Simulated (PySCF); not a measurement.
**Ionisation energy of Cm⁷³⁺ by level of theory**

Cm⁷³⁺ [Ar] 3d5 [3d3/2^4 3d5/2^1, M_J = 5/2] → Cm⁷⁴⁺ [Ar] 3d4 [3d3/2^4, M_J = 0], as a difference of total energies. All numbers are calculated (PySCF 2.14, the two-component X2C-1e Hamiltonian, in an even-tempered Gaussian basis (15 s from 28 bohr⁻², ratio 2.8; 13 p from 36 bohr⁻², ratio 2.8; 8 d from 36 bohr⁻², ratio 2.8; 3 f from 120 bohr⁻², ratio 3)). Correlated levels: [Ne] frozen; the 72 highest virtual spinors dropped. "Screened" scales the spin-orbit matrix elements by Boettger's factors to mimic the two-electron term; Breit and QED terms are absent.

| method | ionisation energy (eV) |
| --- | --- |
| GHF (spin-free) | 9323.1 |
| GMP2 (spin-free) | 9323.0 |
| GHF (screened spin-orbit) | 9187.0 |
| GMP2 (screened spin-orbit) | 9186.8 |

Breit and QED terms and the two-electron picture change are absent.

The spin-free rows relax to the high-spin LS determinant and lack the spin-orbit shift.

The labels give the starting determinants; with spin-orbit coupling the two ends relaxed to ⟨J²⟩ = 8.75, ⟨L²⟩ = 7.36, ⟨S²⟩ = 2.67 and ⟨J²⟩ = 0.00, ⟨L²⟩ = 2.60, ⟨S²⟩ = 2.60.

For comparison: 9180 ± 90 eV (theoretical estimate listed by NIST; NIST Atomic Spectra Database, ionization energies).
